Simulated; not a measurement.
Results of a calculation; reference values are marked as such.
Coherent X-ray form factor from a spherical all-electron density. Level of theory: scalar-relativistic Kohn-Sham, exchange-only LDA, spin-polarised, spherical densities, point nucleus (a radial shooting solver on a logarithmic mesh with Libxc functionals).

sin(theta)/lambda (1/angstrom),f0 (electrons)
0.05,59.934
0.1,59.736
0.15,59.409
0.2,58.956
0.25,58.380
0.3,57.687
0.4,55.975
0.5,53.882
0.6,51.478
0.8,46.044
1,40.289
1.25,33.436
1.5,27.588
2,19.667

The species is in the configuration that NIST lists as its ground one. Which atom or ion scatters so?

Answer. The fermium ion Fm40+, [Kr] 4d10 4f14. Extrapolating in s^2 from the first two rows gives f0(0) = 60.0, near the electron count 60; among species with that count, the fall with angle is slower the higher Z, and the table is that of Z = 100; from so few rows the species is fixed only to a neighbour or two.

The run behind this took 0.24 s of wall time on one thread (processor not recorded).
